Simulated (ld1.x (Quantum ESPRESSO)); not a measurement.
## Cutoff test, francium, TM

Fr (Z = 87), norm-conserving Troullier–Martins (Kleinman–Bylander form), made with ld1.x (Quantum ESPRESSO) 7.5 (PBE, fully relativistic). Core [Xe] 4f14 5d10 6s2, reference 6p6 7s1 7p0. Waves: 7s (bound): rc 3.15 bohr; 6p (bound): rc 2.50 bohr; 6d channel at 0.25 Ry: rc 3.45 bohr. Local part: all-electron potential smoothed inside 2.40 bohr (lloc = -1). Core correction: a·sin(br)/r model core inside 1.40 bohr.

Open shells are filled in proportion to 2j + 1 (rel_dist='average').

The pseudo-atom Hamiltonian at the reference potential is diagonalised in spherical Bessel functions j_l(qr) that vanish at 20 bohr, with q² up to the cutoff. All-electron valence levels (Ry): 7s -0.1596, 6p1/2 -1.1431, 7p1/2 -0.0557, 6p3/2 -0.8087, 7p3/2 -0.0410.

How do the lowest levels (Ry) of each channel move with the cutoff, and are there ghosts?

```tsv
cutoff (Ry)	s #1	s #2	p1/2 #1	p1/2 #2	p1/2 #3	p3/2 #1	p3/2 #2	p3/2 #3	d3/2 #1	d3/2 #2	d5/2 #1	f #1	Σ f·Δε (mRy)
8	-2.2013	-0.1599	-1.1302	-0.0551	0.0546	-0.7915	-0.0393	0.0677	-0.0202	0.0607	-0.0145	0.0776	112.7
12	-2.3291	-0.1601	-1.1357	-0.0553	0.0545	-0.8049	-0.0398	0.0673	-0.0203	0.0607	-0.0146	0.0776	47.8
18	-2.3634	-0.1602	-1.1443	-0.0556	0.0543	-0.8110	-0.0400	0.0671	-0.0203	0.0607	-0.0146	0.0776	6.2
25	-2.3711	-0.1604	-1.1448	-0.0556	0.0543	-0.8114	-0.0400	0.0670	-0.0203	0.0607	-0.0146	0.0776	3.6
35	-2.3714	-0.1605	-1.1453	-0.0556	0.0543	-0.8119	-0.0401	0.0670	-0.0203	0.0607	-0.0146	0.0776	0.3
45	-2.3715	-0.1605	-1.1453	-0.0556	0.0543	-0.8120	-0.0401	0.0670	-0.0203	0.0607	-0.0146	0.0776	0.1
400	-2.3716	-0.1605	-1.1453	-0.0556	0.0543	-0.8120	-0.0401	0.0670	-0.0203	0.0607	-0.0146	0.0776	0.0
```

Result: ghost state, extra bound levels that the all-electron valence spectrum of the same l lacks: s at -32.3 eV (a true bound ghost makes a file unfit for plane-wave use); 10 mRy is reached at 18 Ry and 1 mRy at 35 Ry.

Cost: the run behind this needed 1.9 s of wall time on one thread (processor not recorded).
